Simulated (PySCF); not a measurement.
ClFH5NSi2, SMILES N[Si@@H](Cl)[SiH2]F. Heavy atoms are numbered as in [NH2:1][Si@@H:2]([Cl:3])[SiH2:4][F:5]. Hydrogens are named by the atom that carries them.

The structure is a stationary point at r2SCAN-D4/def2-SVP. The structure was generated by enumeration; whether it is a known compound was not checked. One conformer was computed; it need not be the lowest.

All values below come from HF/def2-TZVP run with PySCF.

ESP charges are fitted to the potential on shells at 1.4 to 2.0 van der Waals radii. Atomic charges (e), one atom of each kind:

| atom | ESP fit | meta-Löwdin | IAO |
|---|---|---|---|
| N1 (NH2) | ? | -0.76 | -0.89 |
| Si2 (SiH) | 0.48 | 0.81 | 0.92 |
| Cl3 | -0.26 | -0.39 | -0.41 |
| Si4 (SiH2) | 0.53 | 0.84 | 0.95 |
| F5 | -0.30 | -0.57 | -0.60 |
| H on N1 | ? | 0.24 | 0.27 |
| H on Si2 | ? | -0.13 | -0.17 |
| H on Si4 | ? | -0.13 | -0.17 |

Task: Some entries are withheld; supply them. (Estimate from the structure and the level; the computed values follow.)

Result: 
- N1 (NH2), ESP fit: -1.00
- H on N1, ESP fit: 0.40
- H on Si2, ESP fit: -0.05
- H on Si4, ESP fit: -0.12

Computed Mayer and Wiberg (Löwdin basis) orders of the bonds:
```tsv
bond	Mayer	Wiberg
N1–Si2	1.13	1.56
Si2–Cl3	0.99	1.66
Si2–Si4	0.96	1.05
Si4–F5	0.92	1.60
```
